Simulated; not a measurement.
Species: P+. Configuration: [Ne] 3s1.5 3p2.5 (fractional occupations, a model configuration).

Method: non-relativistic Kohn-Sham, MS2 meta-GGA, spin-polarised, spherical densities, point nucleus; open shells are filled with parallel spins first; meta-GGA in the generalised Kohn-Sham scheme; computed with a radial shooting solver on a logarithmic mesh with Libxc functionals.

Energy parts (Ry):
| part | energy |
|---|---|
| total | -681.54925 |
| kinetic | 680.65141 |
| electron-nucleus | -1611.61778 |
| Hartree | 295.23571 |
| exchange-correlation | -45.81860 |

Orbitals (lengths in bohr, moments of r in powers of bohr; r(max) is where P^2 peaks; r(90%) holds 90 % of the orbital's charge):
orbital  occ.  eigenvalue (Ry)   r(max)      <r^4>  r(90%)
1s up       1        -154.1509  0.06803  0.0005438   0.185
1s down     1        -154.1204  0.06803  0.0005434   0.185
2s up       1        -13.83502   0.4189     0.1864   0.811
2s down     1        -13.81635   0.4196     0.1853   0.812
2p up       3        -10.06463   0.3562     0.1910   0.809
2p down     3        -10.02320   0.3569     0.1882   0.809
3s up       1         -1.89007    1.567      22.85    2.71
3s down   0.5         -1.54277    1.545      25.48    2.78
3p up     2.5         -1.16911    1.744      43.13    3.17
3p down     0         -0.86886    1.747      59.58    3.44

The highest occupied level is 3p up at -15.907 eV. Virial ratio -V/T = 2.00132. The electron density at the nucleus is 2189 e/bohr^3. The spin density at the nucleus is 3.584 e/bohr^3 (1s -0.101, 2s 0.399, 3s 3.286), a Fermi contact field of 188 T.

Timing: the calculation behind this took 0.14 s of wall time on one thread (processor not recorded).
